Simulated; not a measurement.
Consider the formal exchange of groups at the Si–C bond: `BC[SiH2]BO` + `C=O` → `O=C[SiH2]BO` + `BC`.

Program: an electronic-structure code. Geometries: PBE0-D4/def2-TZVP. ΔE: electronic, gas phase. CCSD(T)/CBS adds triple-zeta CCSD(T) − MP2 to the extrapolated MP2 energy (def2 sets, frozen cores). This one scheme is used for every species. Functionals use def2-TZVPP. Each species was taken in one conformer, which may not be the lowest.

(1) Is it downhill or uphill in electronic energy at CCSD(T)/CBS, and by how much? (An estimate is asked.)

(2) What do these levels give: PBE-D4, ωB97M-V, PBE, r2SCAN, PBE0, HF/CBS(def2)? (An estimate is asked.)

Largest T1 diagnostic among the species: 0.017.

Results:

(1) The calculation gave: Uphill: ΔE = +2.8 kcal/mol.

(2) Computed: PBE-D4 2.2, ωB97M-V 2.5, PBE 1.8, r2SCAN 2.2, PBE0 2.6, HF/CBS(def2) 1.7 kcal/mol.

In def2-TZVPP, CCSD(T) changes the Hartree–Fock value by +1.3 kcal/mol (the triples alone add −0.0 kcal/mol) and MP2 changes it by +2.4 kcal/mol. From PBE to PBE0 (25 % exact exchange), in def2-TZVPP and without D4, ΔE moves by +0.8 kcal/mol.

Wall-clock times of runs on species here (4 to 13 atoms): PBE0-D4/def2-TZVPP single point (4 runs), 0.35 to 3.1 s each; CCSD(T)/def2-TZVPP single point (4 runs), 1 s to 3.1 min each. They ran on 2 to 4 threads of Arm Neoverse V1 or Arm Neoverse V2 (where recorded). Some hosts were shared with other jobs. The program was a development build.
